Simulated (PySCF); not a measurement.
dimethylacetylene (C4H6), singlet, geometry from GFN2-xTB.

Input for PySCF:
```python
from pyscf import gto, scf, dft

mol = gto.M(
    atom='''
C     0.003502    0.006812    2.047175
C     0.001025    0.001993    0.598972
C    -0.001025   -0.001993   -0.598972
C    -0.003502   -0.006812   -2.047175
H    -0.016610    1.031669    2.417917
H    -0.871960   -0.521715    2.424549
H     0.900994   -0.485783    2.421397
H    -0.024893    1.015554   -2.424658
H     0.892711   -0.501897   -2.421178
H    -0.880243   -0.537829   -2.418026
''',
    basis='3-21g',
    charge=0,
    spin=0,
    verbose=4,
)

mf = dft.RKS(mol)
mf.xc = 'blyp'
mf.kernel()
```

Question: What is the computed dipole moment (BLYP/3-21G (PySCF))?

Answer: 0.00 D

Question: Give the HOMO-LUMO gap at the level BLYP/3-21G.

Answer: 6.95 eV

Question: Predict the Mulliken (on the basis functions themselves) charges in atom order from BLYP/3-21G.

Answer: C1 -0.65, C2 0.01, C3 0.01, C4 -0.65, H5 0.21, H6 0.21, H7 0.21, H8 0.21, H9 0.21, H10 0.21

Question: What is the computed number of basis functions (BLYP/3-21G)?

Answer: 48

Question: Give the nuclear repulsion energy at the level BLYP/3-21G.

Answer: 100.7165 Eh

Question: Give the total energy at the level BLYP/3-21G.

Answer: -155.037632 Ha
